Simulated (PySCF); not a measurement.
## Dipole response of Rn (radon, neutral)

[Rn], closed-shell 1S. All numbers are calculated (PySCF 2.14, scalar relativity through the core potential, in def2-QZVPPD with the def2 core potential (60 electrons) (8s7p5d4f1g, 91 functions)). Coupled (time-dependent) response in atomic units; α is the mean over directions.

| method | mean α (bohr³) | C₆ (like pair) | S(−4) |
| --- | --- | --- | --- |
| UHF | 32.85 | 400.8 | 177.7 |
| PBE | 35.73 | 442.0 | 230.0 |
| PBE0 | 34.32 | 421.9 | 203.1 |

S(−4) is the Cauchy moment in α(ω) = α(0) + S(−4) ω² + …

Reference α: 35 ± 2 bohr³ (recommended; Schwerdtfeger and Nagle, table of static dipole polarizabilities (2023 update)). Published C₆: 408.0 (Gould and Bucko (2016)).

α(iu) at PBE:

```tsv
u (hartree)	α(iu) (bohr³)
0	35.73
0.0500	35.17
0.100	33.62
0.200	28.88
0.300	23.84
0.500	16.09
0.750	10.47
1.00	7.371
1.50	4.342
2.00	2.947
3.00	1.674
5.00	0.7685
```

A single London oscillator, α(iu) = α/(1 + u²/ω²), gives C₆ = (3/4) ω α². Matching the computed C₆ needs ω = 4 × 442.0 / (3 × 35.73²) = 0.462 hartree.

Energies and moments cover only the electrons outside the core potential. Spin-orbit coupling, which splits the p, d and f shells strongly at this Z, is absent.
